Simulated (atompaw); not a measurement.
## Pseudopotential generation for vanadium: PAW (atompaw), PBE, scalar-relativistic.

- Element: vanadium (V)
- Generator: atompaw 4.2.0.5
- Type: PAW
- Functional: PBE
- Relativity: scalar-relativistic
- Frozen core: [Ne]
- Valence charge: 13
- Reference configuration: 3s2 3p6 3d3 4s1.5 4p0 (charge +0.5)
- Partial waves: 3s (bound): rc 1.05 bohr; 4s (bound): rc 1.60 bohr; 3p (bound): rc 1.60 bohr; 4p (bound, empty): rc 1.95 bohr; 3d (bound): rc 1.95 bohr; 3d channel at 2.7 Ry: rc 1.95 bohr
- Local potential: troulliermartins scheme with l = 3 at 0.5 Ry, radius 1.85 bohr
- Core correction: smooth core density matched at 1.05 bohr
- Augmentation charge: gaussian compensation charge, radius 1.75 bohr; PAW radius 1.95 bohr; waves and projectors: custom rrkj gramschmidtortho

All-electron outer shells of the reference configuration (PBE, scalar-relativistic, ld1.x):

```json
{"shell": "2p", "level (eV)": "-506.74", "outermost node (bohr)": "–", "outermost maximum (bohr)": "0.21"}
{"shell": "3s", "level (eV)": "-73.85", "outermost node (bohr)": "0.38", "outermost maximum (bohr)": "0.82"}
{"shell": "3p", "level (eV)": "-47.66", "outermost node (bohr)": "0.35", "outermost maximum (bohr)": "0.84"}
{"shell": "3d", "level (eV)": "-8.73", "outermost node (bohr)": "–", "outermost maximum (bohr)": "0.90"}
{"shell": "4s", "level (eV)": "-7.70", "outermost node (bohr)": "1.17", "outermost maximum (bohr)": "2.69"}
{"shell": "4p", "level (eV)": "-4.02", "outermost node (bohr)": "1.29", "outermost maximum (bohr)": "3.37"}
```

Q: Does this generation succeed?

A: No. atompaw 4.2.0.5 stopped with "atompaw: The overlap operator has at least one negative eigenvalue!": the overlap operator built from these waves and projectors is not positive definite.

Cost: the atompaw run behind this lasted 1.7 s of wall time on one thread (processor not recorded).
